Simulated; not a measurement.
Kinetic energies: the exact non-interacting value of the Kohn-Sham orbitals and orbital-free approximations, as 100 (|E| - |E exact|)/|E exact|, negative where the magnitude is too small. Species: Al3+ [Ne]; He [He]; Rn [Rn]; Li+ [He]; Tl2+ [Xe] 4f14 5d10 6s1. Calculated with a radial shooting solver on a logarithmic mesh with Libxc functionals: non-relativistic Kohn-Sham, PBE, spin-polarised, spherical densities, point nucleus. Every spin shell is full or empty, so the densities are truly spherical. Functionals are evaluated on that one density, not self-consistently.

\begin{tabular}{lrrrrr}
functional & Al3+ & He & Rn & Li+ & Tl2+ \\ \hline
exact (hartree) & 239.918 & 2.85595 & 21865.8 & 7.21521 & 18960.3 \\
Thomas-Fermi & -7.68 & -11.25 & -4.49 & -9.95 & -4.60 \\
von Weizsacker & -34.68 & 0.00 & -65.46 & 0.00 & -64.74 \\
TF + vW & +57.64 & +88.75 & +30.05 & +90.05 & +30.66 \\
TF + vW/9 & -0.42 & -0.13 & -0.66 & +1.16 & -0.68 \\
TF + vW/5 & +5.38 & +8.75 & +2.41 & +10.05 & +2.45 \\
APBEK & +0.32 & -0.51 & +0.06 & +0.68 & +0.05 \\
revAPBEK & +0.73 & +0.38 & +0.19 & +1.56 & +0.18 \\
Perdew 92 & -0.41 & -0.11 & -0.65 & +1.18 & -0.67 \\
Thakkar & +0.06 & -0.13 & -0.78 & +1.04 & -0.78 \\
Pearson & -1.80 & -4.91 & -0.80 & -3.73 & -0.83 \\
PG1 & +27.62 & +51.16 & +12.07 & +52.90 & +12.35 \\
DePristo-Kress & +0.13 & -0.41 & -0.18 & +1.07 & -0.20 \\
Ernzerhof & +0.41 & +3.08 & -0.45 & +4.65 & -0.47 \\
\end{tabular}

Time and hardware: 5 timed runs behind this needed 0.08 to 0.32 s of wall time each (median 0.11 s), on one thread (processor not recorded).
